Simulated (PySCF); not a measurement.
Two species compared at the same levels of theory.

First species: Cu(CO)(OtBu), C5H9CuO2 (singlet state).
Cartesian coordinates in Å at the PBE0-D3(BJ)/def2-SVP level; atoms count from 1:
```xyz
17
C5H9CuO2 angstrom
Cu     1.0052    0.9912    1.9777
C      1.2337    1.1967    3.7390
O      1.3408    1.3012    4.8616
O      0.7877    0.8197    0.2369
C     -0.0269   -0.0135   -0.5220
C     -1.4880    0.1474   -0.0920
C      0.1324    0.3995   -1.9872
C      0.4111   -1.4697   -0.3398
H     -2.1772   -0.4556   -0.7044
H     -1.6041   -0.1625    0.9607
H     -1.7821    1.2053   -0.1702
H     -0.1593    1.4537   -2.1070
H     -0.4816   -0.2166   -2.6626
H      1.1878    0.3067   -2.2834
H      0.2916   -1.7656    0.7161
H      1.4749   -1.5719   -0.6027
H     -0.1742   -2.1667   -0.9606
```

Second species: B(H2O)Cl3.
SMILES: `O->B(Cl)(Cl)Cl`

Levels: wB97X-D/def2-SVPD for HOMO energy, LUMO energy, HOMO–LUMO gap and static isotropic polarisability; TDDFT wB97X-D/def2-SVPD for lowest singlet excitation; TDA wB97X-D/def2-SVPD for lowest triplet excitation (Tamm–Dancoff). Geometries: PBE0-D3(BJ)/def2-SVP. All species are isolated and taken at one optimised geometry, non-relativistic unless stated; the electronic structure was computed with PySCF and density fitting.

Values for the first species:

```
HOMO energy                              : -8.36 eV
LUMO energy                              : -0.60 eV
HOMO–LUMO gap                            : 7.76 eV
Lowest singlet excitation                : 3.54 eV
Lowest triplet excitation (Tamm–Dancoff) : 3.35 eV
Static isotropic polarisability          : 93.8 au
```

(1) Estimate the same properties for the second species, and the change in each.

Results:

(1) 
| property | first | second | second less first |
| --- | --- | --- | --- |
| HOMO energy | -8.36 eV | -10.34 eV | -1.98 eV |
| LUMO energy | -0.60 eV | 0.71 eV | +1.31 eV |
| HOMO–LUMO gap | 7.76 eV | 11.05 eV | +3.29 eV |
| lowest singlet excitation | 3.54 eV | 7.21 eV | +3.67 eV |
| lowest triplet excitation (Tamm–Dancoff) | 3.35 eV | 7.18 eV | +3.83 eV |
| static isotropic polarisability | 93.8 au | 62.6 au | -31.2 au |

On the first: In wavenumbers S1 is 28600 cm⁻¹ (1 eV = 8065.54 cm⁻¹). The principal polarisabilities are 76.8, 78.1 and 126.5 au; their mean is the isotropic value.

On the second: The 10 singlets span 7.21 to 8.93 eV, and their oscillator strengths add up to 0.55. No computed singlet falls in the visible range (750 to 380 nm, 1.65 to 3.26 eV); S1 lies 3.95 eV above its blue end.

Of two timed runs behind this (TDDFT wB97X-D/def2-SVPD; inputs of 7 to 17 atoms), the shorter took 65 s of wall time and the longer 2.4 min, on one thread of Arm Neoverse V1 (where recorded). Some hosts were shared, so the times are rough.
